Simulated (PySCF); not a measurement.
**`C=C1C=C([SiH](Cl)Cl)C1=C` in a uniform electric field**

Species: C₆H₆Cl₂Si.
Numbering: `[CH2:1]=[C:2]1[CH:3]=[C:4]([SiH:5]([Cl:6])[Cl:7])[C:8]1=[CH2:9]` (hydrogens: H10, H11 on C1; H12 on C3; H13 on Si5; H14, H15 on C9)

Cartesian coordinates in Å at the GFN2-xTB level; atoms count from 1:
```xyz
15
C6H6Cl2Si angstrom
C     -2.3929   -1.1341   -0.7736
C     -1.1789   -0.7399   -0.4253
C      0.1639   -1.3275   -0.4076
C      0.7420   -0.1984    0.0900
Si     2.4751    0.3092    0.5651
Cl     3.0242    1.9177   -0.5296
Cl     3.7251   -1.2313    0.1833
C     -0.5653    0.5072    0.1204
C     -0.9832    1.7082    0.4717
H     -2.5742   -2.1232   -1.1598
H     -3.2433   -0.4804   -0.6855
H      0.5442   -2.2915   -0.6887
H      2.5774    0.6511    1.9786
H     -2.0195    1.9900    0.3935
H     -0.2990    2.4511    0.8456
```

Level: PBE0/def2-SVPD (PySCF); nuclei fixed, core orbitals frozen in the response. Permanent dipole (-1.600, -0.580, 0.385) D (1 au = 2.5417 D). Static polarisability (au):

```
x   159.52   6.71  10.71
y     6.71 132.70  11.98
z    10.71  11.98  88.44
```

Only the terms in μ and α are kept: μ(F) = μ + αF and ΔE = −μ·F − ½ F·αF.

Q: A field of 0.002 au (0.103 V/Å) is applied along each axis in both senses. Find the induced dipole, the size of the total dipole and the two energy terms.

A: 
| field along | induced x (D) | induced y (D) | induced z (D) | total size (D) | −μ·F (kJ/mol) | −½F·αF (kJ/mol) |
| --- | --- | --- | --- | --- | --- | --- |
| +x | 0.811 | 0.034 | 0.054 | 1.055 | +3.305 | -0.838 |
| −x | -0.811 | -0.034 | -0.054 | 2.510 | -3.305 | -0.838 |
| +y | 0.034 | 0.675 | 0.061 | 1.631 | +1.198 | -0.697 |
| −y | -0.034 | -0.675 | -0.061 | 2.086 | -1.198 | -0.697 |
| +z | 0.054 | 0.061 | 0.450 | 1.832 | -0.795 | -0.464 |
| −z | -0.054 | -0.061 | -0.450 | 1.775 | +0.795 | -0.464 |

Q: For the field (0.0008, -0.0006, 0.0002) au, what is the induced dipole, and what angle does it make with the field?

A: αF = (0.320, -0.183, 0.048) D, at 8.0° to the field. The polarisability along this direction, F·αF/F², is 141.84 au, against a mean of 126.89 au.

Q: At what field along the permanent dipole would the induced dipole along it equal the permanent one, in this linear picture?

A: The polarisability along the dipole is 151.10 au, so F = 0.6865 au / 151.10 au = 0.0045 au = 0.23 V/Å; higher-order terms are ignored.

Q: What field makes μF equal to kT at 400 K?

A: kT = 1.2667 × 10⁻³ Eh, so F = 0.00185 au = 9.49 MV/cm.

Q: Induction energy −ᾱe²/2R⁴ of a unit charge at 14 Å, the molecule taken as a point?

A: R = 26.46 bohr, so the energy is −126.9/(2 × 26.46⁴) Eh = -0.34 kJ/mol. The charge–dipole term at its most favourable orientation, −μe/R², is -2.58 kJ/mol.

One conformer (not necessarily the lowest) at the GFN2-xTB geometry, without solvent, vibrations or thermal averaging.

The TDDFT PBE0/def2-SVPD run behind this (15 atoms in its input) took 41 s on one thread of Intel Xeon 6975P-C, with a peak memory of 0.96 GiB. The host was shared with other jobs, which can slow a run.
